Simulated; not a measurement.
The same substitution along the group B, Ga, In.

Calculated with an electronic-structure code (gas phase, PBE0-D4/def2-TZVP geometries, no zero-point term in ΔE). CCSD(T)/CBS adds triple-zeta CCSD(T) − MP2 to the extrapolated MP2 energy (def2 sets, frozen cores). This one scheme is used for every species. Functionals use def2-TZVPP. B3LYP here is the variant with VWN-RPA as its local correlation; programs differ in this. def2 core potentials past Kr. For Ga, In outer-core shells are correlated without core-valence functions, which leaves a few kJ/mol of doubt a bond. Scalar relativity is left out up to krypton. One conformer a species, not always the lowest. Close contacts that the SMILES don't draw, and that count in the energies: O···B 1.75 Å in `BC(C)=O`.

```json
{"reaction": "`BC(C)=O` + `OC1CCCCC1` → `CC(=O)OC1CCCCC1` + BH₃", "B3LYP-D4 (kJ/mol)": "-14", "HF/CBS(def2) (kJ/mol)": "-46", "ωB97X-V (kJ/mol)": "-17", "CCSD(T)/CBS(def2) (kJ/mol)": "-10"}
{"reaction": "`C[C](=O)[GaH2]` + `OC1CCCCC1` → `CC(=O)OC1CCCCC1` + `[GaH3]`", "B3LYP-D4 (kJ/mol)": "-36", "HF/CBS(def2) (kJ/mol)": "-52", "ωB97X-V (kJ/mol)": "-47", "CCSD(T)/CBS(def2) (kJ/mol)": "-30"}
{"reaction": "`C[C](=O)[InH2]` + `OC1CCCCC1` → `CC(=O)OC1CCCCC1` + `[InH3]`", "B3LYP-D4 (kJ/mol)": "-41", "HF/CBS(def2) (kJ/mol)": "-56", "ωB97X-V (kJ/mol)": "-53", "CCSD(T)/CBS(def2) (kJ/mol)": "-35"}
```

Largest T1 diagnostic: 0.018, for `C[C](=O)[InH2]`.

Wall times of runs on species here (4 to 24 atoms): PBE0-D4/def2-TZVPP single point (8 runs), 0.45 to 11 s each on 2 to 4 threads, plus one NVIDIA H100 GPU for 2 of the runs; PBE0-D4/def2-TZVP vibrational analysis (6 runs), 3.5 s to 5.1 min each on 2 threads. They ran on various AMD EPYC and Arm Neoverse processors (where recorded). Some hosts and some GPUs were shared, and the program was a development build.
